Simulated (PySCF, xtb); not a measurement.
CH₅BOS, SMILES CSBO. One conformer was computed; it need not be the lowest.

Harmonic wavenumbers (cm⁻¹) from GFN2-xTB in xtb at its own minimum, in rising order: 79, 185, 204, 400, 528, 697, 738, 764, 936, 947, 975, 1085, 1242, 1314, 1447, 1447, 2597, 3041, 3046, 3063, 3630.

Q: What does B3LYP-D3(BJ)/def2-SVP in PySCF 2.14.0 give at its own minimum? (The exact figures need the calculation; the answer reports its results.)

A: 49, 184, 232, 448, 531, 689, 748, 868, 957, 961, 1008, 1162, 1321, 1375, 1447, 1452, 2598, 3056, 3162, 3165, 3858. Paired by order, the mean absolute difference is 47 cm⁻¹ and the zero-point energies are 40.5 and 41.8 kcal/mol.
